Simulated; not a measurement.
Reactions of `[GeH3][SiH2][GeH2][GeH3]`.

Gas-phase electronic energies from the program, PBE0-D4/def2-TZVP geometries. CCSD(T)/CBS is the MP2 limit (def2-TZVPP, def2-QZVPP) plus CCSD(T) − MP2 in def2-TZVPP, frozen cores. This one scheme is used for every species. DFT in def2-TZVPP. For Ga, Ge outer-core shells are correlated without core-valence functions, which leaves a few kJ/mol of doubt a bond. Scalar relativity is left out up to krypton. Each species was taken in one conformer, which may not be the lowest.

```csv
reaction,CCSD(T)/CBS(def2) (eV)
`[GeH3][SiH2][GeH2][GeH3]` + `[SiH3][SiH2][SiH2][GeH3]` → `[SiH3][SiH2][SiH2][GeH2][SiH2][GeH3]` + `[GeH3][GeH3]`,-0.03
`[GeH3][SiH2][GeH2][GeH3]` + H₂S → `[SH][GeH3]` + `[GeH3][SiH2][GeH3]`,?
`[GeH3][SiH2][GeH2][GeH3]` + `BO` → `BO[SiH2][GeH3]` + `[GeH3][GeH3]`,-0.46
`[GeH3][SiH2][GeH2][GeH3]` + `[SiH3][SiH2][SiH2][SiH2][GeH3]` → `[GeH3][SiH2][SiH2][SiH2][GeH2][GeH3]` + `[SiH3][SiH2][GeH3]`,?
`[GeH3][SiH2][GeH2][GeH3]` + `[SiH3][SiH2][SiH2][SiH2][SiH2][SiH3]` → `[SiH3][SiH2][GeH2][SiH2][GeH3]` + `[SiH3][SiH2][SiH2][SiH2][GeH3]`,-0.02
`[GeH3][SiH2][GeH2][GeH3]` + `[GeH3][GeH3]` → `[GeH3][GeH2][SiH2][GeH2][GeH3]` + GeH₄,?
`[GeH3][SiH2][GeH2][GeH3]` + CH₃SH → `C[S][GeH3]` + `[GeH3][SiH2][GeH3]`,-0.04
`[GeH3][SiH2][GeH2][GeH3]` + `[SiH3][SiH2][GeH3]` → `[GeH3][SiH2][SiH2][SiH2][GeH2][GeH3]` + GeH₄,0.03
`[GeH3][SiH2][GeH2][GeH3]` + H–F → `[F][GeH2][GeH3]` + `[SiH3][GeH3]`,-0.12
`[GeH3][SiH2][GeH2][GeH3]` + `C[SiH](N)[GaH2]` → `C[SiH]([GaH2])[GeH2][GeH3]` + `N[SiH2][GeH3]`,-0.01
```

**Question.** Fill in the missing values. (An estimate is asked.)

**Answer.** The calculation gave: `[GeH3][SiH2][GeH2][GeH3]` + H₂S → `[SH][GeH3]` + `[GeH3][SiH2][GeH3]`: -0.02 eV; `[GeH3][SiH2][GeH2][GeH3]` + `[SiH3][SiH2][SiH2][SiH2][GeH3]` → `[GeH3][SiH2][SiH2][SiH2][GeH2][GeH3]` + `[SiH3][SiH2][GeH3]`: -0.03 eV; `[GeH3][SiH2][GeH2][GeH3]` + `[GeH3][GeH3]` → `[GeH3][GeH2][SiH2][GeH2][GeH3]` + GeH₄: -0.10 eV.

Largest T1 diagnostic: 0.014, for `[SiH3][SiH2][SiH2][SiH2][SiH2][SiH3]`.

Wall times of runs on species here (2 to 20 atoms): PBE0-D4/def2-TZVPP single point (24 runs), 0.15 to 7 s each on 2 to 8 threads, plus one NVIDIA H100 GPU for 8 of the runs; PBE0-D4/def2-TZVP vibrational analysis (17 runs), 1.2 s to 5.2 min each on 2 to 8 threads, plus one NVIDIA H100 GPU for 2 of the runs. They ran on various AMD EPYC, Arm Neoverse and Intel Xeon processors (where recorded). Some hosts and some GPUs were shared with other jobs. The program was a development build.
